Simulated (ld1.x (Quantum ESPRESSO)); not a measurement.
**plutonium: variants of one PAW potential**

Base potential:

```
Element                 : plutonium (Pu)
Generator               : ld1.x (Quantum ESPRESSO) 7.5
Type                    : PAW
Functional              : revPBE
Relativity              : scalar-relativistic
Frozen core             : [Xe] 4f14 5d10
Valence charge          : 16
Reference configuration : 5f6 6s2 6p6 6d0 7s1 7p1
Partial waves           : 6s (bound): rcut 2.10, rcutus 2.60 bohr; 7s (bound): rcut 2.10, rcutus 2.60 bohr; 6p (bound): rcut 2.30, rcutus 2.85 bohr; 7p (bound): rcut 2.30, rcutus 2.85 bohr; 6d (bound, empty): rcut 3.15, rcutus 3.40 bohr; 6d channel at 0.25 Ry: rcut 3.15, rcutus 3.40 bohr; 5f (bound): rcut 1.40, rcutus 1.75 bohr; 5f channel at 1.75 Ry: rcut 1.40, rcutus 1.75 bohr
Local potential         : all-electron potential smoothed inside 3.00 bohr (lloc = -2)
Core correction         : a·sin(br)/r model core, default radius (core density twice the valence density)
Augmentation charge     : GAUSS, radius 1.40 bohr
```

Cutoffs, loose and tight: the cutoffs (Ry, on a coarse ladder) from which the occupation-weighted sum of valence levels, in a spherical-Bessel basis at the reference potential, stays within 10 and 1 mRy of its value at 400 Ry. They do not see the model core or the augmentation charge, which bear on the density cutoff. Test errors are all-electron minus pseudo excitation energies from the reference, over the configurations 5f6 6s2 6p6 6d0 7s2 7p0; 5f6 6s2 6p6 6d0 7s1 7p0; 5f6 6s2 6p6 6d0 7s0 7p0; 5f6 6s2 6p6 6d0.5 7s1.5 7p0; 5f6 6s2 6p5 6d0 7s2 7p0; 5f5 6s2 6p6 6d0 7s0 7p0; 5f5 6s2 6p6 6d0 7s2 7p0. A dash means not determined; rows that change the core or the reference have their own tests. The largest error is taken over the tests solved by every variant that gives reliable tests at all: 5f6 6s2 6p6 6d0 7s0 7p0; 5f6 6s2 6p6 6d0 7s1 7p0; 5f6 6s2 6p6 6d0 7s2 7p0; 5f6 6s2 6p6 6d0.5 7s1.5 7p0.

| change | outcome | cutoff, loose | cutoff, tight | bound ghosts | largest test error (meV) |
| --- | --- | --- | --- | --- | --- |
| base | generated | 45 Ry | 80 Ry | none | +6.4 |
| wave 6d channel at 0.25 Ry: rcut 3.15, rcutus 3.40 bohr becomes 6d channel at -0.14 Ry: rcut 3.15, rcutus 3.40 bohr | generated | 45 Ry | 80 Ry | none | +6.5 |
| wave 6d channel at 0.25 Ry: rcut 3.15, rcutus 3.40 bohr becomes 6d channel at -0.02 Ry: rcut 3.15, rcutus 3.40 bohr | generated | 45 Ry | 80 Ry | none | +6.5 |
| wave 6d channel at 0.25 Ry: rcut 3.15, rcutus 3.40 bohr becomes 6d channel at 0.28 Ry: rcut 3.15, rcutus 3.40 bohr | generated | 45 Ry | 80 Ry | none | +6.4 |
| wave 6d channel at 0.25 Ry: rcut 3.15, rcutus 3.40 bohr becomes 6d channel at 0.88 Ry: rcut 3.15, rcutus 3.40 bohr | generated | 45 Ry | 80 Ry | none | +6.8 |
| wave 6d channel at 0.25 Ry: rcut 3.15, rcutus 3.40 bohr becomes 6d channel at 2.21 Ry: rcut 3.15, rcutus 3.40 bohr | generated | 45 Ry | 80 Ry | none | +6.0 |
| wave 6d channel at 0.25 Ry: rcut 3.15, rcutus 3.40 bohr becomes 6d channel at 5.89 Ry: rcut 3.15, rcutus 3.40 bohr | generated | 45 Ry | 80 Ry | none | +4.6 |

Cost: 7 timed runs behind this took 3.4 to 5.1 s of wall time each (median 3.5 s), on one thread (processor not recorded).
